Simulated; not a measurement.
Relaxation of cis-Ni(SCN)2(PH3)2 (C₂H₆N₂NiP₂S₂) with UKS PBE-D4/def2-SVP.

```sh
$ dft run in.yaml --threads 4 --pin off --events-out ev --progress --plain --max-ram 8704MiB
```

```yaml
crystal:
  periodic: [false, false, false]
  atoms:
    - {symbol: Ni, position_ang: [0.279431, 0.296172, 0.010595]}
    - {symbol: S, position_ang: [2.539307, 0.317612, -0.199957]}
    - {symbol: C, position_ang: [2.174050, 0.263802, -1.847154]}
    - {symbol: N, position_ang: [1.909204, 0.195497, -2.999758]}
    - {symbol: S, position_ang: [0.165529, 2.543702, 0.306580]}
    - {symbol: C, position_ang: [0.074650, 2.110117, 1.935482]}
    - {symbol: N, position_ang: [-0.018982, 1.795743, 3.073797]}
    - {symbol: P, position_ang: [-1.861718, 0.413422, -0.095666]}
    - {symbol: H, position_ang: [-2.674425, -0.769343, -0.197317]}
    - {symbol: H, position_ang: [-2.415044, 1.144130, -1.191390]}
    - {symbol: H, position_ang: [-2.519822, 1.054151, 0.997730]}
    - {symbol: P, position_ang: [0.512607, -1.837961, 0.042364]}
    - {symbol: H, position_ang: [1.231446, -2.417176, -1.047030]}
    - {symbol: H, position_ang: [-0.625914, -2.717100, 0.065409]}
    - {symbol: H, position_ang: [1.229670, -2.392788, 1.146295]}
basis:
  gaussian: {orbitals: def2-SVP}
magnetization: {spin_polarized: true, initial_magnetization: 2}
hamiltonian: {xc: pbe, dispersion: d4}
scf: {lower_state_search: "off"}
output: {orbitals: {seedname: orbitals}}
relax: {f_tol: 0.02, max_steps: 100}
```

Run time 2.3 min (4 threads of Intel Xeon Platinum 8259CL on a shared host).

Positions (Å) and forces (eV/Å) at steps 1, 2, 3, 4, 5, 6, 7, 8, 9, 10, 11, 12, 13, 14, 16, 19 of 19:

```xyz
15
step=1 energy=-86391.4668 eV
Ni    0.279    0.296    0.011    0.164    0.115   -0.126
S     2.539    0.318   -0.200    1.106    0.362   -0.576
C     2.174    0.264   -1.847    0.184    0.071    0.888
N     1.909    0.195   -3.000   -0.187   -0.036   -0.377
S     0.166    2.544    0.307    0.323    1.060    0.529
C     0.075    2.110    1.935    0.009    0.160   -0.602
N    -0.019    1.796    3.074   -0.011   -0.132    0.275
P    -1.862    0.413   -0.096   -1.159   -0.207   -0.261
H    -2.674   -0.769   -0.197   -0.186    0.077    0.010
H    -2.415    1.144   -1.191   -0.172    0.059    0.017
H    -2.520    1.054    0.998   -0.093    0.011   -0.034
P     0.513   -1.838    0.042   -0.101   -1.111    0.279
H     1.231   -2.417   -1.047    0.010   -0.086    0.026
H    -0.626   -2.717    0.065    0.057   -0.181   -0.016
H     1.230   -2.393    1.146    0.057   -0.162   -0.032
15
step=2 energy=-86391.8410 eV
Ni    0.309    0.318   -0.003    0.066    0.018   -0.138
S     2.639    0.476   -0.231    0.266    0.038   -0.495
C     2.165    0.321   -1.843   -0.039   -0.017    0.104
N     1.820    0.181   -2.977    0.030    0.038    0.426
S     0.330    2.634    0.347    0.043    0.235    0.450
C     0.125    2.111    1.941   -0.088   -0.047    0.037
N    -0.045    1.733    3.058    0.072    0.088   -0.404
P    -1.903    0.405   -0.150   -0.553    0.085   -0.143
H    -2.771   -0.742   -0.234    0.041    0.047   -0.012
H    -2.499    1.159   -1.211   -0.046    0.023   -0.003
H    -2.561    1.047    0.944    0.000    0.026    0.021
P     0.511   -1.886    0.094    0.110   -0.529    0.157
H     1.226   -2.467   -0.998    0.029   -0.011   -0.019
H    -0.597   -2.809    0.098    0.042    0.051    0.018
H     1.250   -2.481    1.165    0.028   -0.045    0.003
15
step=3 energy=-86391.9537 eV
Ni    0.332    0.324   -0.024    0.159    0.151   -0.113
S     2.707    0.525   -0.271   -0.048   -0.113   -0.526
C     2.091    0.311   -1.829   -0.120   -0.031   -0.056
N     1.641    0.130   -2.925    0.137    0.087    0.698
S     0.397    2.676    0.392   -0.096   -0.089    0.421
C     0.107    2.060    1.940   -0.078   -0.073    0.091
N    -0.119    1.616    3.025    0.106    0.139   -0.510
P    -1.926    0.474   -0.203   -0.187   -0.038   -0.051
H    -2.791   -0.675   -0.279    0.016    0.053   -0.017
H    -2.547    1.235   -1.246    0.053   -0.008    0.004
H    -2.567    1.109    0.907    0.047   -0.007   -0.004
P     0.586   -1.920    0.140   -0.039   -0.167    0.020
H     1.289   -2.496   -0.965   -0.002    0.023    0.010
H    -0.531   -2.829    0.142    0.058    0.020    0.026
H     1.330   -2.537    1.196   -0.007    0.051    0.007
15
step=4 energy=-86392.0342 eV
Ni    0.373    0.350   -0.047   -0.030    0.108   -0.004
S     2.774    0.517   -0.290   -0.076   -0.171   -0.525
C     2.019    0.297   -1.782    0.148    0.040    0.024
N     1.470    0.113   -2.833    0.027    0.065    0.568
S     0.404    2.709    0.413   -0.139   -0.089    0.282
C     0.092    2.022    1.921    0.010    0.079   -0.103
N    -0.146    1.526    2.979    0.041   -0.018   -0.215
P    -1.908    0.486   -0.235   -0.156    0.045   -0.042
H    -2.784   -0.651   -0.313    0.028    0.014   -0.021
H    -2.521    1.257   -1.274    0.052   -0.004    0.009
H    -2.533    1.121    0.885    0.041   -0.009   -0.024
P     0.605   -1.914    0.151    0.038   -0.151    0.002
H     1.307   -2.490   -0.953    0.000    0.008    0.030
H    -0.505   -2.829    0.164    0.020    0.030    0.019
H     1.352   -2.515    1.214   -0.004    0.052    0.000
15
step=5 energy=-86392.1217 eV
Ni    0.405    0.376   -0.058    0.121    0.217    0.000
S     2.868    0.451   -0.322   -0.448   -0.150   -0.541
C     1.969    0.287   -1.739   -0.003    0.047   -0.113
N     1.303    0.137   -2.735    0.197    0.125    0.969
S     0.348    2.752    0.424   -0.104   -0.238    0.112
C     0.073    1.984    1.894    0.121    0.063   -0.272
N    -0.137    1.424    2.926    0.004   -0.133   -0.135
P    -1.902    0.510   -0.266    0.016    0.059   -0.013
H    -2.776   -0.626   -0.350    0.003   -0.008   -0.030
H    -2.500    1.290   -1.305    0.042    0.001    0.000
H    -2.513    1.139    0.863    0.017   -0.017   -0.034
P     0.631   -1.913    0.166    0.033   -0.001    0.004
H     1.333   -2.499   -0.932    0.001   -0.004    0.033
H    -0.481   -2.822    0.194    0.005    0.008    0.021
H     1.378   -2.490    1.241   -0.003    0.030    0.000
15
step=6 energy=-86392.2532 eV
Ni    0.429    0.403   -0.057   -0.090    0.021   -0.026
S     2.907    0.410   -0.324   -0.241   -0.041   -0.200
C     1.916    0.298   -1.662   -0.173    0.044   -0.532
N     1.163    0.179   -2.603    0.263    0.127    1.029
S     0.314    2.766    0.392   -0.013   -0.069   -0.039
C     0.082    1.932    1.823    0.139   -0.023   -0.055
N    -0.103    1.318    2.831    0.015   -0.134   -0.195
P    -1.888    0.526   -0.282    0.106   -0.006   -0.021
H    -2.758   -0.613   -0.376   -0.006   -0.007   -0.032
H    -2.473    1.307   -1.323    0.017    0.015   -0.017
H    -2.501    1.147    0.849   -0.021   -0.005   -0.029
P     0.645   -1.902    0.174   -0.009    0.086    0.073
H     1.346   -2.501   -0.916    0.010   -0.011    0.018
H    -0.469   -2.806    0.215   -0.001    0.004    0.017
H     1.388   -2.464    1.258    0.003    0.000    0.007
15
step=7 energy=-86392.3782 eV
Ni    0.432    0.419   -0.054   -0.298   -0.138    0.078
S     2.932    0.417   -0.322   -0.061   -0.022   -0.040
C     1.866    0.338   -1.590   -0.100    0.029   -0.711
N     1.033    0.234   -2.465    0.243    0.107    0.854
S     0.325    2.780    0.356   -0.034   -0.009    0.069
C     0.129    1.866    1.742    0.121   -0.010    0.085
N    -0.040    1.188    2.717    0.056   -0.053   -0.358
P    -1.879    0.527   -0.303    0.085   -0.013   -0.018
H    -2.748   -0.612   -0.409    0.011    0.000   -0.036
H    -2.453    1.314   -1.346    0.007    0.011   -0.034
H    -2.507    1.142    0.822   -0.037    0.004   -0.020
P     0.645   -1.885    0.204    0.004    0.085    0.068
H     1.345   -2.492   -0.883    0.006   -0.006    0.011
H    -0.470   -2.788    0.244   -0.005    0.015    0.024
H     1.388   -2.449    1.286    0.001   -0.001    0.027
15
step=8 energy=-86392.4859 eV
Ni    0.409    0.426   -0.031   -0.201   -0.195    0.048
S     2.964    0.414   -0.343   -0.045   -0.009    0.015
C     1.846    0.373   -1.560   -0.167    0.011   -0.600
N     0.944    0.294   -2.365    0.252    0.075    0.654
S     0.323    2.807    0.352   -0.024    0.006    0.078
C     0.178    1.805    1.678    0.073    0.013    0.253
N     0.036    1.051    2.604    0.080   -0.003   -0.459
P    -1.881    0.531   -0.321    0.029   -0.002   -0.006
H    -2.742   -0.613   -0.446    0.021    0.006   -0.031
H    -2.439    1.318   -1.373    0.017    0.001   -0.030
H    -2.534    1.141    0.793   -0.044    0.001   -0.027
P     0.644   -1.865    0.246    0.025    0.052    0.006
H     1.340   -2.478   -0.842   -0.005    0.002    0.027
H    -0.474   -2.766    0.283   -0.007    0.024    0.037
H     1.386   -2.438    1.324   -0.003    0.017    0.035
15
step=9 energy=-86392.5741 eV
Ni    0.380    0.420   -0.010   -0.091   -0.145    0.009
S     2.987    0.409   -0.367   -0.056   -0.005   -0.035
C     1.826    0.396   -1.539   -0.158    0.022   -0.360
N     0.858    0.336   -2.266    0.244    0.045    0.376
S     0.323    2.852    0.378   -0.027   -0.106    0.125
C     0.230    1.760    1.633    0.011    0.019    0.424
N     0.115    0.915    2.488    0.098    0.144   -0.571
P    -1.887    0.536   -0.336   -0.021    0.020    0.018
H    -2.732   -0.616   -0.484    0.021    0.010   -0.032
H    -2.419    1.318   -1.406    0.023   -0.013   -0.017
H    -2.579    1.142    0.758   -0.033   -0.004   -0.041
P     0.650   -1.847    0.275   -0.009   -0.027    0.013
H     1.339   -2.475   -0.809   -0.010   -0.007    0.037
H    -0.476   -2.736    0.327    0.007    0.015    0.031
H     1.387   -2.410    1.361    0.000    0.031    0.021
15
step=10 energy=-86392.6316 eV
Ni    0.360    0.411    0.001   -0.010   -0.125   -0.029
S     3.007    0.413   -0.420   -0.054   -0.008   -0.053
C     1.808    0.431   -1.551   -0.350    0.005   -0.203
N     0.790    0.394   -2.210    0.358    0.021    0.248
S     0.301    2.897    0.445   -0.008   -0.171    0.153
C     0.280    1.725    1.625   -0.027   -0.226    0.558
N     0.216    0.783    2.387    0.081    0.478   -0.656
P    -1.893    0.547   -0.351   -0.044    0.018    0.006
H    -2.717   -0.615   -0.538    0.017    0.014   -0.012
H    -2.389    1.317   -1.447    0.033   -0.005    0.005
H    -2.640    1.148    0.711   -0.012   -0.016   -0.051
P     0.642   -1.844    0.311    0.029   -0.008   -0.043
H     1.330   -2.499   -0.758   -0.005   -0.028    0.029
H    -0.481   -2.734    0.387    0.007    0.016    0.040
H     1.386   -2.372    1.410   -0.015    0.037    0.007
15
step=11 energy=-86392.6612 eV
Ni    0.352    0.396    0.020    0.002   -0.099    0.004
S     2.990    0.424   -0.476   -0.062   -0.007   -0.050
C     1.751    0.456   -1.563   -0.042    0.004   -0.038
N     0.715    0.427   -2.187    0.108    0.008    0.023
S     0.290    2.919    0.515   -0.012   -0.127    0.091
C     0.304    1.708    1.647   -0.009    0.041    0.223
N     0.267    0.721    2.344    0.046    0.128   -0.243
P    -1.886    0.543   -0.359   -0.017    0.062   -0.014
H    -2.714   -0.608   -0.581    0.014    0.014   -0.020
H    -2.292    1.314   -1.491   -0.029   -0.018    0.038
H    -2.674    1.165    0.660   -0.028   -0.003   -0.054
P     0.646   -1.852    0.325    0.025    0.011   -0.026
H     1.327   -2.537   -0.729    0.002   -0.030    0.016
H    -0.475   -2.739    0.440    0.002    0.004    0.036
H     1.400   -2.337    1.435   -0.001    0.011    0.012
15
step=12 energy=-86392.6830 eV
Ni    0.354    0.386    0.022    0.005   -0.016   -0.007
S     2.940    0.394   -0.497    0.038    0.016   -0.010
C     1.714    0.485   -1.596   -0.126    0.022   -0.074
N     0.687    0.506   -2.232    0.098   -0.025    0.074
S     0.241    2.910    0.602    0.015    0.023    0.048
C     0.336    1.671    1.693    0.026   -0.091    0.078
N     0.373    0.641    2.322   -0.023    0.104   -0.112
P    -1.882    0.571   -0.393   -0.086   -0.030   -0.013
H    -2.657   -0.593   -0.718    0.001    0.039   -0.008
H    -2.264    1.379   -1.505    0.019   -0.002   -0.011
H    -2.768    1.124    0.588    0.055   -0.035   -0.007
P     0.655   -1.854    0.345   -0.026   -0.089    0.029
H     1.240   -2.649   -0.693   -0.032    0.033    0.011
H    -0.463   -2.708    0.637    0.040    0.023   -0.007
H     1.495   -2.264    1.424   -0.003    0.029    0.009
15
step=13 energy=-86392.6845 eV
Ni    0.351    0.372    0.022    0.000    0.007   -0.027
S     2.928    0.436   -0.549   -0.044   -0.007   -0.021
C     1.680    0.508   -1.628   -0.044   -0.025    0.047
N     0.646    0.510   -2.253    0.037   -0.007    0.035
S     0.259    2.924    0.690   -0.003   -0.087    0.088
C     0.361    1.639    1.725   -0.015   -0.253   -0.036
N     0.400    0.569    2.291   -0.029    0.295   -0.112
P    -1.879    0.565   -0.442   -0.119    0.003    0.014
H    -2.673   -0.563   -0.859    0.102    0.080    0.055
H    -2.230    1.441   -1.514    0.021    0.004    0.056
H    -2.768    1.065    0.568    0.032   -0.032   -0.077
P     0.644   -1.862    0.389    0.004   -0.146    0.034
H     1.173   -2.683   -0.664   -0.017    0.032    0.112
H    -0.446   -2.725    0.779    0.141    0.144   -0.050
H     1.553   -2.198    1.444   -0.066   -0.009   -0.119
15
step=14 energy=-86392.6920 eV
Ni    0.349    0.374    0.017    0.014   -0.004   -0.013
S     2.929    0.430   -0.549   -0.014    0.002   -0.025
C     1.677    0.490   -1.624    0.033   -0.004    0.034
N     0.642    0.483   -2.243   -0.021    0.003   -0.016
S     0.254    2.923    0.678    0.011   -0.047    0.065
C     0.343    1.637    1.711   -0.031   -0.088   -0.020
N     0.363    0.572    2.282    0.010    0.136   -0.033
P    -1.880    0.581   -0.429   -0.044   -0.038   -0.014
H    -2.649   -0.556   -0.857    0.038    0.071    0.008
H    -2.227    1.472   -1.489   -0.004   -0.025    0.035
H    -2.782    1.057    0.578    0.025   -0.011   -0.032
P     0.667   -1.857    0.380   -0.037   -0.098    0.053
H     1.189   -2.699   -0.656   -0.022    0.029    0.027
H    -0.440   -2.690    0.769    0.084    0.049   -0.022
H     1.565   -2.216    1.432   -0.043    0.025   -0.048
15
step=16 energy=-86392.6950 eV
Ni    0.352    0.371    0.012    0.000   -0.002    0.002
S     2.926    0.427   -0.570   -0.002    0.002   -0.001
C     1.668    0.483   -1.636    0.004   -0.001    0.000
N     0.630    0.475   -2.252   -0.007    0.004    0.002
S     0.251    2.917    0.691    0.002   -0.003    0.001
C     0.336    1.624    1.712   -0.002    0.007    0.000
N     0.360    0.565    2.290    0.004   -0.007   -0.002
P    -1.874    0.583   -0.442   -0.007   -0.003   -0.007
H    -2.628   -0.528   -0.944    0.008    0.004    0.000
H    -2.221    1.530   -1.451   -0.001    0.003   -0.003
H    -2.789    0.995    0.578    0.003   -0.003    0.001
P     0.664   -1.856    0.396   -0.002   -0.009    0.006
H     1.152   -2.713   -0.641   -0.003    0.002    0.000
H    -0.423   -2.681    0.836    0.004    0.007    0.001
H     1.597   -2.193    1.421    0.001   -0.001    0.002
15
step=19 energy=-86392.6956 eV
Ni    0.353    0.371    0.013   -0.002   -0.002   -0.003
S     2.921    0.429   -0.588    0.000    0.000   -0.001
C     1.656    0.489   -1.644   -0.001    0.000    0.000
N     0.614    0.486   -2.254    0.001   -0.001    0.001
S     0.254    2.915    0.706    0.001    0.001    0.003
C     0.342    1.615    1.718    0.000   -0.001    0.001
N     0.371    0.552    2.290   -0.001    0.003    0.000
P    -1.869    0.583   -0.457    0.002   -0.002    0.001
H    -2.599   -0.518   -1.013    0.000   -0.001    0.000
H    -2.216    1.565   -1.431    0.001    0.000    0.000
H    -2.806    0.941    0.565   -0.001   -0.001   -0.001
P     0.663   -1.854    0.411    0.000    0.001   -0.001
H     1.108   -2.734   -0.627   -0.001    0.001    0.000
H    -0.418   -2.658    0.899   -0.001    0.001    0.000
H     1.625   -2.184    1.411    0.000    0.000   -0.001
```

The name describes the singlet; other states may take another shape. At PBE-D4/def2-SVP a singlet of charge 0 lies 0.29 eV below the triplet, each at its own geometry.
